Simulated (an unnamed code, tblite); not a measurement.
Forces on [V(NH3)4(mal)]+ (C₃H₁₄N₄O₄V⁺) at its PBE-D4/def2-SVP geometry. Charge 1, multiplicity 3.

The xTB rows come from tblite. Single mean-field runs in def2-TZVP are fitted with def2-universal-jkfit.

GFN2-xTB (tblite), largest force 1.76 eV/Å:

```xyz
26
positions Å, forces eV/Å
V     0.288    0.203   -0.358   -0.719    0.193    0.963
N    -0.040   -1.957   -0.106   -0.173   -0.596    0.181
H     0.407   -2.635   -0.740   -0.119    0.252    0.176
H    -1.057   -2.157   -0.148    0.435    0.156   -0.010
H     0.244   -2.235    0.853   -0.089    0.185   -0.418
N     0.531    2.362   -0.500   -0.051    0.621    0.117
H     0.877    2.660    0.426   -0.083   -0.205   -0.324
H    -0.427    2.740   -0.565    0.318   -0.229   -0.020
H     1.096    2.857   -1.204   -0.185   -0.291    0.220
O     0.568    0.412    1.496   -1.346   -1.074    0.374
C    -0.231   -0.300    2.320    1.144    0.170   -0.852
O     0.171   -1.245    2.972   -0.329    0.914   -0.673
C    -1.703    0.122    2.235   -0.180    0.302    0.262
C    -2.202   -0.172    0.814    0.532    0.205   -1.314
O    -3.018   -1.032    0.543    0.815    0.834    0.195
O    -1.553    0.545   -0.129   -0.107   -1.145    1.330
H    -1.786    1.209    2.436    0.052   -0.498   -0.110
H    -2.297   -0.455    2.964    0.238    0.203   -0.295
N    -0.114   -0.001   -2.531   -0.207   -0.076   -0.447
H     0.091   -0.898   -2.995   -0.064    0.340    0.262
H     0.244    0.726   -3.168   -0.127   -0.250    0.347
H    -1.143    0.092   -2.542    0.475   -0.023    0.054
N     2.468   -0.164   -0.556    0.479   -0.115    0.073
H     2.748   -0.193    0.439   -0.176    0.032   -0.442
H     3.047    0.569   -0.991   -0.322   -0.246    0.185
H     2.794   -1.052   -0.965   -0.211    0.341    0.168
```

B97M-V/def2-TZVP (unnamed code), largest force 1.41 eV/Å:

```
V -0.047 0.019 0.073
N -0.219 -0.765 0.228
H -0.345 0.463 0.484
H 0.735 0.091 0.016
H -0.196 0.147 -0.702
N 0.003 0.825 0.063
H -0.239 -0.178 -0.699
H 0.721 -0.236 0.030
H -0.443 -0.312 0.558
O -0.452 -0.491 0.496
C 0.397 -0.453 0.114
O -0.488 1.099 -0.741
C -0.184 -0.046 0.234
C -0.256 -0.411 -0.374
O 0.941 1.001 0.339
O -0.407 -0.489 0.535
H 0.058 -0.670 -0.131
H 0.387 0.382 -0.474
N -0.302 -0.026 -0.758
H -0.163 0.683 0.318
H -0.284 -0.565 0.439
H 0.737 -0.077 -0.047
N 0.804 -0.096 0.089
H -0.151 0.007 -0.727
H -0.395 -0.573 0.327
H -0.213 0.672 0.311
```

PBE0-D4/def2-TZVP (unnamed code), largest force 1.43 eV/Å:

```
V -0.097 0.028 0.137
N -0.176 -0.664 0.178
H -0.260 0.415 0.370
H 0.584 0.132 0.003
H -0.141 0.175 -0.555
N -0.015 0.711 0.077
H -0.183 -0.196 -0.543
H 0.555 -0.241 0.018
H -0.342 -0.307 0.426
O -0.459 -0.514 0.414
C 0.544 -0.472 0.026
O -0.508 1.120 -0.727
C -0.196 -0.054 0.248
C -0.212 -0.423 -0.538
O 0.936 1.020 0.363
O -0.327 -0.516 0.517
H 0.049 -0.536 -0.109
H 0.298 0.288 -0.366
N -0.259 -0.031 -0.665
H -0.107 0.531 0.302
H -0.197 -0.429 0.400
H 0.572 -0.056 0.018
N 0.702 -0.092 0.071
H -0.169 0.013 -0.550
H -0.368 -0.429 0.248
H -0.223 0.527 0.237
```

Wall-clock times with 26 atoms in the input: PBE0-D4/def2-TZVP single point in the unnamed code, 12 s on one NVIDIA H100 GPU, with 2 threads; B97M-V/def2-TZVP single point in the unnamed code, 16 s on one NVIDIA H100 GPU, with 2 threads. They ran on 2 threads of AMD EPYC 7R13, plus one NVIDIA H100 GPU. The times give a sense of scale, and aren't a controlled comparison. The hosts and some GPUs were shared with other jobs. The unnamed code was a development build.
